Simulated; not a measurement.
**Redistribution: C5H9Br + CHF3S → C5H10S + CBrF3**

Species: C5H9Br `BrC1CCCC1`, singlet; CHF3S (trifluoromethanethiol) `FC(F)(F)S`, singlet; C5H10S (cyclopentanethiol) `SC1CCCC1`, singlet; CBrF3 (bromofluoroform) `FC(F)(F)Br`, singlet. The partners trade Br for SH; both sit on C, so the bond types are kept.

Shapes, held fixed at every level: PBE0-D4/def2-TZVP. Flexible molecules stand in one conformer, not always the lowest. Programs: an electronic-structure code. The zero-point and thermal change to 298 K, harmonic and unscaled (PBE0-D4/def2-TZVP), is -0.5 kJ/mol.

Estimate ΔH(298 K) of this reaction.

The highest level, CCSD(T)/def2-TZVPP, gives ΔH(298 K) = +18.4 kJ/mol; the levels span +12.1 to +19.3. The column of differences is taken from that level and isn't an error. No measured value is set beside it here. Relativity is left out for Br. Outer-core shells of Br are correlated in most correlated rows, in sets that cover them unevenly.

```
              level                    kind  ΔH(298 K) (kJ/mol)  less CCSD(T)/def2-TZVPP
  PBE-D4/def2-TZVPP                     GGA               +12.1                     -6.3
BHLYP-D4/def2-TZVPP           global hybrid               +18.7                     +0.3
 wB97M-V/def2-TZVPP  range-separated hybrid               +16.6                     -1.8
  B2PLYP/def2-TZVPP           double hybrid               +18.0                     -0.4
   CCSD(T)/def2-SVP   coupled cluster or CI               +14.6                     -3.8
      CCSD/def2-SVP   coupled cluster or CI               +15.8                     -2.6
    CCSD/def2-TZVPP   coupled cluster or CI               +19.3                     +0.9
 CCSD(T)/def2-TZVPP   coupled cluster or CI               +18.4                      0.0
```

Time and hardware: 28 timed runs behind this (inputs of 5 to 16 atoms) took 1.1 s to 3 min of wall time each (median 6.8 s), on 2 to 4 threads of AMD EPYC 7R13 or Arm Neoverse V2 (where recorded), plus one NVIDIA H100 GPU for 14 of the runs. Some hosts and some GPUs were shared with other jobs. The program was a development build.
